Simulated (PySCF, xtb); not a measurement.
Si(F)2(H)(NCO) (CHF2NOSi), SMILES F[SiH](F)N=C=O. One conformer was computed; it need not be the lowest.

Harmonic wavenumbers (cm⁻¹) from GFN2-xTB (xtb) at its own minimum, in rising order: 22, 81, 203, 208, 284, 495, 502, 622, 628, 690, 870, 918, 1552, 2501, 2526.

Question: What does PySCF with PBE-D3(BJ)/def2-SVP give at its own minimum? (Estimate from the structure and the level; the computed values follow.)

Answer: 46, 50, 270, 275, 373, 583, 587, 609, 802, 804, 882, 964, 1504, 2292, 2418. Paired by order, the mean absolute difference is 78 cm⁻¹ and the zero-point energies are 17.3 and 17.8 kcal/mol.
